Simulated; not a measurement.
Reaction (ligand exchange at the Si–N bond): `C=N[SiH2]Br` + `BO` → `BO[SiH2]Br` + `C=N`

Isolated molecules relaxed with PBE0-D4/def2-TZVP; ΔE leaves out vibrations. CCSD(T)/CBS adds triple-zeta CCSD(T) − MP2 to the extrapolated MP2 energy (def2 sets, frozen cores). This one scheme is used for every species. DFT in def2-TZVPP. For Br outer-core shells are correlated without core-valence functions, which leaves a few kJ/mol of doubt a bond. Scalar relativity is left out up to krypton. One conformer a species, not always the lowest.

`C=N[SiH2]Br`:

```xyz
8

C     0.843    0.445   -1.216
N     0.791   -0.329   -0.224
Si   -0.610   -0.461    0.791
Br   -0.064    0.263    2.810
H     0.022    1.108   -1.531
H     1.749    0.490   -1.831
H    -1.746    0.369    0.307
H    -0.985   -1.886    0.895
```

`BO`:

Cartesian coordinates in Å:
```
B 0.147 -0.176 -0.353
O -0.218 0.832 0.463
H 0.562 0.127 -1.433
H 0.053 -1.319 0.006
H -0.544 0.536 1.317
```

`BO[SiH2]Br`:

Z-matrix (Å, degrees):
```
Si
O 1 1.647
Br 1 2.208 2 109.3
H 1 1.479 2 110.4 3 118.8
H 1 1.475 2 107.6 3 -117.4
B 2 1.353 1 130.6 3 -96.6
H 6 1.203 2 119.8 1 -1.7
H 6 1.197 2 117.9 1 178.7
```

`C=N`:

Z-matrix (Å, degrees):
```
C
N 1 1.261
H 1 1.096 2 124.9
H 1 1.092 2 118.8 3 -180.0
H 2 1.021 1 111.0 3 -0.0
```

```tsv
species	r2SCANh energy (Eh)
`C=N[SiH2]Br`	-2958.89001
`BO`	-101.88615
`BO[SiH2]Br`	-2966.19147
`C=N`	-94.60274
```

Q: Work out ΔE.

A: ΔE = (-2966.19147) + (-94.60274) − (-2958.89001) − (-101.88615) = -0.01805 Eh = -11.3 kcal/mol. CCSD(T)/CBS gives -12.0 kcal/mol.

Largest T1 diagnostic among the species: 0.014.

In def2-TZVPP, CCSD(T) changes the Hartree–Fock value by +2.0 kcal/mol (the triples alone add +0.5 kcal/mol) and MP2 changes it by +2.8 kcal/mol. From BLYP to BHLYP (50 % exact exchange), in def2-TZVPP and without D4, ΔE moves by −1.7 kcal/mol.

Wall-clock times of runs on species here (5 to 8 atoms): PBE0-D4/def2-TZVPP single point (4 runs), 0.65 to 2.3 s each; PBE0-D4/def2-TZVP relaxation (4 runs), 3.9 to 35 s each; CCSD(T)/def2-TZVPP single point (4 runs), 2.5 to 78 s each; PBE0-D4/def2-TZVP vibrational analysis (4 runs), 11 to 89 s each. They ran on 2 to 4 threads of Arm Neoverse V2 (where recorded). Some hosts were shared, and the program was a development build.
